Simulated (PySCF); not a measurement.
Geometry (Å), X unknown:
```json
{"atom": "N1", "x": "2.16", "y": "-0.41", "z": "-0.61"}
{"atom": "C2", "x": "0.86", "y": "-0.20", "z": "-0.24"}
{"atom": "C3", "x": "0.08", "y": "-1.24", "z": "0.30"}
{"atom": "C4", "x": "-1.23", "y": "-1.02", "z": "0.72"}
{"atom": "C5", "x": "-1.81", "y": "0.24", "z": "0.61"}
{"atom": "C6", "x": "-1.06", "y": "1.29", "z": "0.07"}
{"atom": "C7", "x": "0.25", "y": "1.07", "z": "-0.35"}
{"atom": "X8", "x": "1.23", "y": "2.51", "z": "-1.08"}
{"atom": "H9", "x": "2.59", "y": "0.29", "z": "-1.20"}
{"atom": "H10", "x": "2.45", "y": "-1.36", "z": "-0.77"}
{"atom": "H11", "x": "0.53", "y": "-2.23", "z": "0.39"}
{"atom": "H12", "x": "-1.80", "y": "-1.86", "z": "1.13"}
{"atom": "H13", "x": "-2.84", "y": "0.41", "z": "0.93"}
{"atom": "H14", "x": "-1.49", "y": "2.28", "z": "-0.04"}
```

Total charge 0, multiplicity 1, PBE0-D3(BJ)/def2-SVP geometry.

GIAO shieldings of the other atoms, PBE0, dyall-v2z on X and pcJ-1 elsewhere, two-component X2C with screened spin–orbit coupling, gas phase (PySCF).

| atoms | spin-free (ppm) | with spin–orbit (ppm) |
| --- | --- | --- |
| N1 | 187.5 | 187.8 |
| C2 | 33.1 | 34.7 |
| C3 | 66.1 | 67.7 |
| C4 | 49.2 | 50.2 |
| C5 | 61.6 | 62.5 |
| C6 | 44.2 | 45.0 |
| C7 | 57.9 | 71.9 |
| H9/H10 | 27.66 | 27.66 |
| H11 | 24.71 | 24.73 |
| H12 | 24.20 | 24.15 |
| H13 | 24.66 | 24.74 |
| H14 | 23.91 | 23.75 |

The difference holds spin–orbit coupling.

What is X, and roughly what is its own shielding with spin–orbit coupling?

Results:

X is bromine (Br); σ = 2516 ppm at X8. The compound is `C1=CC=C(Br)C(N)=C1`, C6H6BrN.

Cost: of two timed runs behind this (PBE0/pcJ-1 Br:dyall-v2z NMR shielding; inputs of 14 atoms), the shorter took 1.8 min of wall time and the longer 5.9 min, on one thread of Arm Neoverse V2. The hosts were shared with other jobs.
